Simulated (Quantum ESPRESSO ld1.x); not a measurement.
Results of a calculation; reference values are marked as such.
All-electron atom: the californium ion Cf+ in [Rn] 5f10 7s1.

Code: ld1.x of Quantum ESPRESSO 7.5. Model: scalar-relativistic Kohn-Sham, LDA (Slater exchange, VWN5 correlation), spin-polarised, spherical densities, point nucleus; open shells are filled with parallel spins first.

Energy parts (eV):
part                      energy
total                  -896060.4
kinetic                1088034.2
electron-nucleus      -2299948.4
Hartree                 329852.8
exchange-correlation    -13999.0

Orbitals (lengths in bohr, moments of r in powers of bohr; <r^-3> diverges for s and p1/2; r(max) is where P^2 peaks):
orbital,occ.,eigenvalue (eV),<r^4>,r(max),<1/r>,<r^-3>
1s up,1,-135744,1.381e-07,0.007190,138.9,-
1s down,1,-135744,1.381e-07,0.007190,138.9,-
2s up,1,-26019.8,0.00001831,0.04364,32.73,-
2s down,1,-26019.8,0.00001831,0.04364,32.73,-
2p up,3,-21068.0,0.00001796,0.03807,26.20,62490
2p down,3,-21068.0,0.00001796,0.03807,26.20,62490
3s up,1,-6704.11,0.0006450,0.1241,11.97,-
3s down,1,-6703.61,0.0006450,0.1241,11.97,-
3p up,3,-5351.49,0.0008133,0.1287,10.16,15540
3p down,3,-5350.97,0.0008132,0.1287,10.16,15540
3d up,5,-4298.84,0.0006335,0.1055,9.353,1622
3d down,5,-4298.42,0.0006334,0.1055,9.354,1622
4s up,1,-1773.10,0.01263,0.2755,5.242,-
4s down,1,-1772.73,0.01263,0.2755,5.242,-
4p up,3,-1332.95,0.01823,0.2980,4.518,4227
4p down,3,-1332.60,0.01822,0.2980,4.518,4227
4d up,5,-932.564,0.02247,0.3004,4.078,407.1
4d down,5,-932.184,0.02245,0.3005,4.078,407.1
4f up,7,-522.230,0.02341,0.2574,3.741,93.36
4f down,7,-521.706,0.02336,0.2575,3.741,93.37
5s up,1,-409.940,0.2096,0.5627,2.416,-
5s down,1,-408.377,0.2086,0.5623,2.420,-
5p up,3,-269.590,0.3555,0.6297,2.056,1077
5p down,3,-267.656,0.3539,0.6290,2.060,1082
5d up,5,-134.029,0.6962,0.7043,1.721,86.35
5d down,5,-131.810,0.6947,0.7032,1.724,86.77
6s up,1,-64.1462,5.132,1.183,1.023,-
6s down,1,-62.1389,5.244,1.186,1.017,-
6p up,3,-31.7051,14.49,1.441,0.7839,161.0
6p down,3,-30.1663,14.97,1.449,0.7765,156.7
5f up,7,-11.8000,7.389,0.8725,1.140,9.707
7s up,1,-10.0295,279.4,3.069,0.3554,-
5f down,3,-9.6672,8.647,0.8722,1.127,9.527
7s down,0,-9.0766,315.7,3.097,0.3484,-
6d up,0,-7.1274,194.4,2.254,0.4314,4.299
6d down,0,-6.1311,238.7,2.281,0.4189,3.988
7p up,0,-5.4827,982.9,4.214,0.2582,15.15
7p down,0,-4.8457,1260,4.414,0.2432,12.84

The highest occupied level is 5f down at -9.667 eV. The density falls to 0.001 e/bohr^3 at r = 4.39 bohr. Summed over all electrons, <r^2> = 68.58 bohr^2, which gives a Langevin (diamagnetic) susceptibility term of -54.3 x 10^-6 cm^3/mol. Spin moment in Bohr magnetons: 5. For comparison, the ionisation energy in NIST's Atomic Spectra Database is 12.0 eV (semi-empirical). In exact Kohn-Sham theory the highest level is minus the ionisation energy, but local and semilocal functionals leave it too shallow, through self-interaction and a potential that decays too fast; potentials with the right tail come closer.

Run on one thread of a shared host, so times are rough (Intel(R) Xeon(R) Processor @ 2.60GHz): 1.2 s of CPU time, 1.3 s wall, 35 iterations on 2149 mesh points.

Beside tabulated values, note that scalar-relativistic runs lack spin-orbit coupling.
